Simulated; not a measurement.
Reactions of `F[C]1(S)[O][GeH2]1`.

Gas-phase electronic energies from the program, PBE0-D4/def2-TZVP geometries. CCSD(T)/CBS is the MP2 limit (def2-TZVPP, def2-QZVPP) plus CCSD(T) − MP2 in def2-TZVPP, frozen cores. This one scheme is used for every species, atoms too. Functionals use def2-TZVPP. Open shells (•) are unrestricted, without spin–orbit coupling. Spin–orbit coupling would lower the free atoms: a little for C, F, O, S; clearly for Ge. For Ge outer-core shells are correlated without core-valence functions, so the limit isn't a true one: a few kJ/mol of doubt a bond, and 10 to 20 or more in all where bonds break to atoms. Scalar relativity is left out up to krypton. Each species was taken in one conformer, which may not be the lowest.

```csv
reaction,ωB97X-V (kJ/mol)
`F[C]1(S)[O][GeH2]1` → C• + F• + Ge• + 3 H• + O• + S•,2603
`F[C]1(S)[O][GeH2]1` → `[OH][Ge]1([F])[CH2][S]1`,-271
`F[C]1(S)[O][GeH2]1` → `[F][GeH]1[O]C[S]1`,-288
`F[C]1(S)[O][GeH2]1` + H₂ → `F[CH]1[O][GeH2]1` + H₂S,-60
`F[C]1(S)[O][GeH2]1` → `[F][Ge]1([SH])[CH2][O]1`,-184
```

(1) Give the CCSD(T)/CBS values in the same order. (An estimate is asked.)

Largest T1 diagnostic: 0.015, for `F[CH]1[O][GeH2]1`.

Results:

(1) The program gave: 2592, -284, -288, -58, -191 kJ/mol.

Wall times of runs on species here (2 to 8 atoms): PBE0-D4/def2-TZVP vibrational analysis (3 runs), 0.15 to 54 s each; CCSD(T)/def2-TZVPP single point (7 runs), 0.1 s to 2.6 min each. They ran on 2 to 4 threads of Arm Neoverse V1 (where recorded). Some hosts were shared with other jobs. The program was a development build.
